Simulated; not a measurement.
# Molecular dynamics of Al₂₇H₂S

Input file:

```yaml
crystal:
  lattice:
    - [8.591347, 0.0, 0.0]
    - [4.295674, 7.440325, 0.0]
    - [0.0, 0.0, 17.676537]
  atoms:
    - { symbol: Al, position: [0.1111111, 0.1111111, 0.0565722] }
    - { symbol: Al, position: [0.4444444, 0.1111111, 0.0565722] }
    - { symbol: Al, position: [0.7777778, 0.1111111, 0.0565722] }
    - { symbol: Al, position: [0.1111111, 0.4444444, 0.0565722] }
    - { symbol: Al, position: [0.4444444, 0.4444444, 0.0565722] }
    - { symbol: Al, position: [0.7777778, 0.4444444, 0.0565722] }
    - { symbol: Al, position: [0.1111111, 0.7777778, 0.0565722] }
    - { symbol: Al, position: [0.4444444, 0.7777778, 0.0565722] }
    - { symbol: Al, position: [0.7777778, 0.7777778, 0.0565722] }
    - { symbol: Al, position: [-0.1111111, 0.2222222, 0.1888531] }
    - { symbol: Al, position: [0.2222222, 0.2222222, 0.1888531] }
    - { symbol: Al, position: [0.5555556, 0.2222222, 0.1888531] }
    - { symbol: Al, position: [-0.1111111, 0.5555556, 0.1888531] }
    - { symbol: Al, position: [0.2222222, 0.5555556, 0.1888531] }
    - { symbol: Al, position: [0.5555556, 0.5555556, 0.1888531] }
    - { symbol: Al, position: [-0.1111111, 0.8888889, 0.1888531] }
    - { symbol: Al, position: [0.2222222, 0.8888889, 0.1888531] }
    - { symbol: Al, position: [0.5555556, 0.8888889, 0.1888531] }
    - { symbol: Al, position: [0.0, 0.0, 0.321134] }
    - { symbol: Al, position: [0.3333333, 0.0, 0.321134] }
    - { symbol: Al, position: [0.6666667, 0.0, 0.321134] }
    - { symbol: Al, position: [0.0, 0.3333333, 0.321134] }
    - { symbol: Al, position: [0.3333333, 0.3333333, 0.321134] }
    - { symbol: Al, position: [0.6666667, 0.3333333, 0.321134] }
    - { symbol: Al, position: [0.0, 0.6666667, 0.321134] }
    - { symbol: Al, position: [0.3333333, 0.6666667, 0.321134] }
    - { symbol: Al, position: [0.6666667, 0.6666667, 0.321134] }
    - { symbol: S, position: [0.7817042, 0.4449433, 0.5432919] }
    - { symbol: H, position: [0.7494811, 0.3095868, 0.5546063] }
    - { symbol: H, position: [0.958524, 0.3400294, 0.5546063] }
basis:
  ecutwfc: 420.0
kpoints:
  mp_grid: { grid: [2, 2, 1] }
hamiltonian:
  xc: pbesol
scf:
  occupations: { method: fermi_dirac, width: 0.15 }
  lower_state_search: "off"
md:
  timestep: 0.5
  n_steps: 340
  ensemble: nve
  initial_velocities: zero
  seed: 440313
  initial_site_velocities:
    - { site: 27, velocity: [0.009674, 0.0, -0.011529] }
    - { site: 28, velocity: [0.009674, 0.0, -0.011529] }
    - { site: 29, velocity: [0.009674, 0.0, -0.011529] }
  constraints: [{ sites: [0, 1, 2, 3, 4, 5, 6, 7, 8] }]
```

Launched with:

```bash
$ dft run input.yaml --threads 2 --pin off --max-ram 5120MiB --backend cpu --events-out ev --progress --plain --runs-dir out
```

It starts from an unrelaxed structure (largest force component 0.64 eV/Å).

Output, in part (step lines):

```
md step     0: t =     0.00 fs  T =   147.3 K  F+E_penalty+E_count = -15072.70458675 eV  E_kin = 0.399976 eV  conserved = -15072.30461123 eV  (9 SCF iters)
md step     1: t =     0.50 fs  T =   147.6 K  F+E_penalty+E_count = -15072.70539078 eV  E_kin = 0.400773 eV  conserved = -15072.30461748 eV  (5 SCF iters)
md step     2: t =     1.00 fs  T =   148.2 K  F+E_penalty+E_count = -15072.70689664 eV  E_kin = 0.402262 eV  conserved = -15072.30463468 eV  (5 SCF iters)
md step     3: t =     1.50 fs  T =   148.9 K  F+E_penalty+E_count = -15072.70883419 eV  E_kin = 0.404176 eV  conserved = -15072.30465822 eV  (5 SCF iters)
md step     4: t =     2.00 fs  T =   149.6 K  F+E_penalty+E_count = -15072.71083500 eV  E_kin = 0.406153 eV  conserved = -15072.30468189 eV  (5 SCF iters)
md step     5: t =     2.50 fs  T =   150.2 K  F+E_penalty+E_count = -15072.71252912 eV  E_kin = 0.407830 eV  conserved = -15072.30469958 eV  (3 SCF iters)
md step     6: t =     3.00 fs  T =   150.6 K  F+E_penalty+E_count = -15072.71363701 eV  E_kin = 0.408930 eV  conserved = -15072.30470715 eV  (2 SCF iters)
md step     7: t =     3.50 fs  T =   150.8 K  F+E_penalty+E_count = -15072.71403271 eV  E_kin = 0.409329 eV  conserved = -15072.30470356 eV  (2 SCF iters)
[... lines left out ...]
md step   340: t =   170.00 fs  T =   120.7 K  F+E_penalty+E_count = -15072.63229298 eV  E_kin = 0.327661 eV  conserved = -15072.30463195 eV  (6 SCF iters)
```

The steps, from the saved trajectory:

| time (fs) | T (K) | potential energy less start (eV) | conserved less start (meV/atom) |
| --- | --- | --- | --- |
| 0.0 | 147 | 0.000 | 0.00 |
| 5.5 | 150 | -0.007 | 0.00 |
| 11.0 | 152 | -0.013 | 0.00 |
| 16.5 | 155 | -0.020 | 0.00 |
| 22.0 | 157 | -0.026 | 0.00 |
| 27.5 | 158 | -0.028 | 0.00 |
| 33.0 | 158 | -0.030 | 0.00 |
| 38.5 | 159 | -0.033 | 0.00 |
| 44.0 | 160 | -0.035 | 0.00 |
| 49.5 | 162 | -0.041 | 0.00 |
| 55.0 | 164 | -0.044 | 0.00 |
| 60.5 | 164 | -0.046 | 0.00 |
| 66.0 | 164 | -0.046 | 0.00 |
| 71.5 | 162 | -0.041 | 0.00 |
| 77.0 | 161 | -0.037 | 0.00 |
| 82.5 | 160 | -0.034 | 0.00 |
| 88.0 | 159 | -0.032 | 0.00 |
| 93.5 | 160 | -0.034 | 0.00 |
| 99.0 | 160 | -0.035 | 0.00 |
| 104.5 | 160 | -0.034 | 0.00 |
| 110.0 | 159 | -0.032 | 0.00 |
| 115.5 | 160 | -0.035 | 0.00 |
| 121.0 | 157 | -0.026 | 0.00 |
| 126.5 | 151 | -0.011 | 0.00 |
| 132.0 | 143 | 0.012 | 0.00 |
| 137.5 | 131 | 0.044 | 0.00 |
| 143.0 | 121 | 0.072 | 0.00 |
| 148.5 | 112 | 0.096 | 0.00 |
| 154.0 | 114 | 0.091 | 0.00 |
| 159.5 | 117 | 0.083 | 0.00 |
| 165.0 | 117 | 0.083 | 0.00 |

All steps were run. The conserved energy stayed within 0.0033 meV per atom of its start (net change -0.0007 meV per atom), so the integration is sound. A run of 0.17 ps of so small a system gives no equilibrium averages. Limits of this set-up: coarse k mesh, thin slab, slab without dipole correction, odd electron count without spin, no dispersion correction for a molecule that may bind weakly.

Mean squared displacements from the first frame to the last: Al 0.00 Å², S 5.54 Å², H 3.90 Å².

Last frame:

```xyz
30
Lattice="8.5913 0.0000 0.0000 4.2957 7.4403 0.0000 0.0000 0.0000 17.6765" Properties=species:S:1:pos:R:3
Al 1.432 0.827 1.000
Al 4.296 0.827 1.000
Al 7.160 0.827 1.000
Al 2.864 3.307 1.000
Al 5.728 3.307 1.000
Al 8.591 3.307 1.000
Al 4.296 5.787 1.000
Al 7.160 5.787 1.000
Al 10.023 5.787 1.000
Al -0.002 1.651 3.315
Al 2.869 1.648 3.304
Al 5.711 1.636 3.308
Al 1.433 4.131 3.317
Al 4.303 4.137 3.294
Al 7.152 4.136 3.290
Al 2.860 6.625 3.313
Al 5.726 6.632 3.319
Al 8.597 6.633 3.303
Al 0.009 0.035 5.641
Al 2.841 0.020 5.638
Al 5.719 -0.003 5.655
Al 1.456 2.458 5.590
Al 4.299 2.506 5.619
Al 7.136 2.492 5.601
Al 2.913 5.021 5.574
Al 5.715 4.975 5.630
Al 8.554 4.989 5.587
S 10.332 3.131 7.989
H 9.421 2.939 8.988
H 10.927 1.962 8.331
```

The run took 36 min on 2 threads of Intel(R) Xeon(R) Platinum 8259CL CPU @ 2.50GHz (Skylake/Cascade Lake), on a shared host, peak memory 1.9 GiB.
